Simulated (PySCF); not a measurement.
F$_{4}$V, charge +1, singlet, geometry from GFN2-xTB (such geometries of metal compounds can be far from the true shape) (the multiplicity is a formal guess).

PySCF was given this input:
```python
from pyscf import gto, scf, dft

mol = gto.M(
    atom='''
V    -0.00000000   -0.00000000   -0.00000000
F     1.05787016    0.73619422   -0.92212232
F     0.75522470   -0.97142821    0.99867095
F    -0.99429019   -0.84029363   -0.90370040
F    -0.81880467    1.07552761    0.82715177
''',
    basis='sto-3g',
    charge=1,
    verbose=4,
)

mf = dft.RKS(mol)
mf.xc = 'pbe'
mf.grids.atom_grid = (99, 590)
mf.grids.prune = None
mf.kernel()
```

Problem. What does this run give for the HOMO-LUMO gap, HOMO energy, total energy, number of basis functions, Mulliken (on the basis functions themselves) charges in atom order?

Solution. 
| Property | Result |
|---|---|
| HOMO-LUMO gap | 7.33 eV |
| HOMO energy | -13.94 eV |
| total energy | -1327.3716 Eh |
| number of basis functions | 38 |
| Mulliken (on the basis functions themselves) charges in atom order | V1 0.93, F2 0.02, F3 0.02, F4 0.02, F5 0.02 |
